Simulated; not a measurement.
Pr2+, 57 electrons, occupied as [Xe] 4f2.75 6p0.25 (fractional occupations, a model configuration).

Calculated with a radial shooting solver on a logarithmic mesh with Libxc functionals: scalar-relativistic Kohn-Sham, SCAN, spin-polarised, spherical densities, finite nucleus; open shells are filled with parallel spins first (spin-orbit coupling, left out, can overturn this in heavy ions); meta-GGA in the generalised Kohn-Sham scheme; Fermi nuclear charge, rms radius 4.8919 fm.

Energy parts (hartree):
| part | energy |
|---|---|
| total | -9237.8658 |
| kinetic | 9811.0431 |
| electron-nucleus | -22379.2132 |
| Hartree | 3546.8398 |
| exchange-correlation | -216.5356 |

Orbitals (lengths in bohr, moments of r in powers of bohr; <r^-3> diverges for s and p1/2; r(90%) holds 90 % of the orbital's charge):
| orbital | occ. | eigenvalue (hartree) | r(90%) | <r^-3> | <r^2> | <1/r> |
|---|---|---|---|---|---|---|
| 1s up | 1 | -1539.586 | 0.0435 | - | 0.0007898 | 64.68 |
| 1s down | 1 | -1539.586 | 0.0435 | - | 0.0007898 | 64.68 |
| 2s up | 1 | -248.8874 | 0.159 | - | 0.01252 | 14.95 |
| 2s down | 1 | -248.8868 | 0.159 | - | 0.01252 | 14.95 |
| 2p up | 3 | -222.6065 | 0.147 | 8485 | 0.01001 | 14.11 |
| 2p down | 3 | -222.6061 | 0.147 | 8485 | 0.01001 | 14.11 |
| 3s up | 1 | -54.45672 | 0.399 | - | 0.08446 | 5.446 |
| 3s down | 1 | -54.42521 | 0.399 | - | 0.08438 | 5.448 |
| 3p up | 3 | -46.06829 | 0.405 | 1717 | 0.08463 | 5.143 |
| 3p down | 3 | -46.03586 | 0.404 | 1719 | 0.08454 | 5.146 |
| 3d up | 5 | -34.31356 | 0.387 | 234.0 | 0.07225 | 4.872 |
| 3d down | 5 | -34.28694 | 0.386 | 234.3 | 0.07214 | 4.874 |
| 4s up | 1 | -11.42012 | 0.893 | - | 0.4370 | 2.262 |
| 4s down | 1 | -11.33266 | 0.893 | - | 0.4368 | 2.262 |
| 4p up | 3 | -8.66485 | 0.959 | 367.3 | 0.4940 | 2.086 |
| 4p down | 3 | -8.57450 | 0.958 | 367.4 | 0.4938 | 2.086 |
| 4d up | 5 | -4.71955 | 1.09 | 41.37 | 0.6138 | 1.819 |
| 4d down | 5 | -4.62313 | 1.09 | 41.39 | 0.6143 | 1.820 |
| 4f up | 2.75 | -0.60169 | 1.91 | 4.503 | 1.595 | 1.226 |
| 5s up | 1 | -2.02145 | 2.14 | - | 2.502 | 0.8839 |
| 5s down | 1 | -1.97441 | 2.18 | - | 2.574 | 0.8692 |
| 5p up | 3 | -1.34374 | 2.51 | 52.20 | 3.359 | 0.7556 |
| 5p down | 3 | -1.30691 | 2.54 | 50.00 | 3.436 | 0.7441 |
| 6p up | 0.25 | -0.37079 | 6.49 | 6.698 | 23.21 | 0.2737 |

The highest occupied level is 6p up at -10.090 eV. The electron density at the nucleus is 4.334e+05 e/bohr^3 (large components only). Summed over all electrons, <r^2> = 47.11 bohr^2, which gives a Langevin (diamagnetic) susceptibility term of -37.3 x 10^-6 cm^3/mol. The spin density at the nucleus is 2.696 e/bohr^3 (1s 0.012, 2s -0.250, 3s -4.931, 4s 0.169, 5s 7.695). The density falls to 0.001 e/bohr^3 at r = 3.75 bohr.

Empty levels of this run are not shown, since the potential may be unsettled where no density lies.

Cost: the run behind this took 0.38 s (wall time) on one thread (processor not recorded).
